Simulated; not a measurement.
Relaxation of C$_{2}$H$_{11}$BOSi$_{2}$ (17 atoms, charge 0, multiplicity 1), to a largest force component of 0.015 eV/Å in at most 40 steps.

These are results of RKS PBE0-D4/STO-3G, not measurements.

```xyz
17
Properties=species:S:1:pos:R:3
B 1.571 0.827 -1.543
C 1.710 0.312 -0.082
Si 0.680 -1.246 0.147
C 1.164 -2.534 -0.964
Si 0.849 -2.115 -2.767
O 1.957 -0.881 -3.276
H 2.479 0.972 -2.273
H 0.496 1.244 -1.929
H 1.398 1.100 0.694
H 2.788 0.084 0.110
H 0.809 -1.688 1.529
H -0.757 -0.852 -0.062
H 2.263 -2.868 -0.912
H 0.548 -3.504 -0.799
H 1.001 -3.294 -3.635
H -0.533 -1.579 -2.945
H 2.856 -1.274 -3.151
```

**Question.** Where does it end, and by what steps?

**Answer.** It converged. Limits of this set-up: minimal basis. After 11 steps the energy has fallen by 2.667 eV; H17 moved furthest, 0.63 Å. Joined: B1–O6.

| step | energy less start (eV) | largest force component (eV/Å) | accepted |
| --- | --- | --- | --- |
| 0 | 0.0000 | 4.679 | yes |
| 1 | -0.8648 | 1.569 | yes |
| 2 | -1.5177 | 2.020 | yes |
| 3 | -2.2252 | 1.935 | yes |
| 4 | -2.3757 | 2.744 | yes |
| 5 | -2.5888 | 0.695 | yes |
| 6 | -2.6436 | 0.199 | yes |
| 7 | -2.6569 | 0.182 | yes |
| 8 | -2.6640 | 0.104 | yes |
| 9 | -2.6660 | 0.063 | yes |
| 10 | -2.6665 | 0.024 | yes |
| 11 | -2.6666 | 0.008 | yes |

```xyz
17
Properties=species:S:1:pos:R:3
B 1.528 0.594 -1.874
C 1.816 0.167 -0.339
Si 0.742 -1.232 0.269
C 0.902 -2.663 -0.945
Si 0.903 -2.074 -2.706
O 1.892 -0.631 -2.818
H 2.232 1.456 -2.256
H 0.388 0.775 -2.107
H 1.626 1.046 0.288
H 2.872 -0.087 -0.175
H 1.103 -1.730 1.579
H -0.651 -0.851 0.304
H 1.827 -3.214 -0.752
H 0.081 -3.374 -0.814
H 1.540 -2.980 -3.637
H -0.386 -1.643 -3.188
H 2.863 -0.856 -2.685
```

The run took 68 s on 1 thread of Arm Neoverse V1 (shared host), peak memory 0.16 GiB.
